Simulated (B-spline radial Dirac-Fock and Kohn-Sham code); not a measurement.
## Binding energies of Cf⁶⁶⁺ at several levels of theory

System: the Cf⁶⁶⁺ ion, configuration 1s2 2s2 2p6 3s2 3p6 3d10 4s2 4p2.

The density-functional columns are spherical, spin-unpolarised Dirac-Kohn-Sham results without Breit or QED terms: −ε is minus the orbital energy of the initial state and ΔSCF the difference of two total energies. The reference in the last column comes from multi-electron Dirac-Fock with separately optimised hole states, Breit and Lamb-shift corrections added in first order. All numbers are from an atomic code on a B-spline grid, in eV; a selection of levels is shown. For the 1s level of heavy atoms much of the gap between ΔSCF and the reference is the Breit and QED part, -921.7 eV here; for other levels the error of the functional can be larger.

| level | LDA −ε | LDA ΔSCF | Dirac-Fock |
| --- | --- | --- | --- |
| K | 139291.1 | 140195.7 | 139269.2 |
| L1 | 30054.8 | 30265.5 | 30275.3 |
| L2 | 29249.9 | 29516.1 | 29380.5 |
| L3 | 23967.4 | 24175.1 | 24155.6 |
| M1 | 10652.5 | 10738.9 | 10796.8 |
| M2 | 10290.8 | 10383.2 | 10401.7 |
| M3 | 9001.5 | 9082.4 | 9113.8 |
| M4 | 8449.1 | 8543.1 | 8532.4 |
| M5 | 8192.6 | 8283.0 | 8280.3 |
| N1 | 5242.5 | 5286.7 | 5270.0 |
| N2,3 | 4778.4 | 4820.7 | 4808.6 |

Values without a named source are computed, but for edge energies of neutral atoms, which are taken from tables.
